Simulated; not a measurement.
Task: All-electron atom: neutral darmstadtium in [Rn] 5f14 6d8 7s1 7d1 (a chosen configuration; the ground configuration is not known). Method: Dirac Kohn-Sham, revPBE, spin-unpolarised, spherical densities, finite nucleus; open shells fill j = l - 1/2 first; Fermi nuclear charge, rms radius 6.05 fm (estimated from 0.836 A^(1/3) + 0.57 fm); computed with a radial shooting solver on a logarithmic mesh with Libxc functionals. Some entries of the table are withheld. Estimate them.

orbital,occ.,eigenvalue (eV),<r^2> (bohr^2),<r> (bohr)
1s1/2,2,-182201.6,0.0001503,0.01017
2s1/2,2,-36686.82,0.002141,0.04172
2p1/2,2,-35727.52,0.001388,0.03253
2p3/2,4,-25943.53,0.002537,0.04556
3s1/2,2,-9775.119,0.01411,0.1103
3p1/2,2,-9304.548,0.01234,0.1021
3p3/2,4,-6949.620,0.01831,0.1253
3d3/2,4,-6207.889,0.01343,(1)
3d5/2,6,-5796.053,0.01495,(2)
4s1/2,2,-2759.948,0.06356,0.2368
4p1/2,2,-2530.457,0.06174,0.2324
4p3/2,4,-1864.824,0.08598,0.2750
4d3/2,4,-1506.240,0.08190,0.2666
4d5/2,6,-1396.588,0.08887,0.2781
4f5/2,6,-925.4308,0.07669,0.2577
4f7/2,8,-893.4305,0.07977,0.2630
5s1/2,2,-700.9897,0.2481,0.4707
5p1/2,2,-599.5436,0.2582,(3)
5p3/2,4,-412.3198,0.3571,(4)
5d3/2,4,-264.1999,0.4076,0.5996
5d5/2,6,-237.4013,0.4437,0.6257
6s1/2,2,-123.8700,1.067,0.9782
6p1/2,2,-88.6184,1.238,1.051
5f5/2,6,-64.7630,(5),0.7447
5f7/2,8,-59.4075,(6),0.7633
6p3/2,4,-52.0734,1.882,1.295
6d3/2,4,-13.5515,3.608,1.764
7s1/2,1,-13.2207,7.013,2.496
6d5/2,4,-10.9420,4.230,1.905
7d3/2,1,-0.7301,121.9,10.40
7d5/2,0,-0.7058,127.4,10.65

Result: 
(1) 3d3/2 <r> (bohr): 0.1069
(2) 3d5/2 <r> (bohr): 0.1133
(3) 5p1/2 <r> (bohr): 0.4792
(4) 5p3/2 <r> (bohr): 0.5640
(5) 5f5/2 <r^2> (bohr^2): 0.6482
(6) 5f7/2 <r^2> (bohr^2): 0.6816

Timing: the run behind this took 0.34 s (wall time) on one thread (processor not recorded).
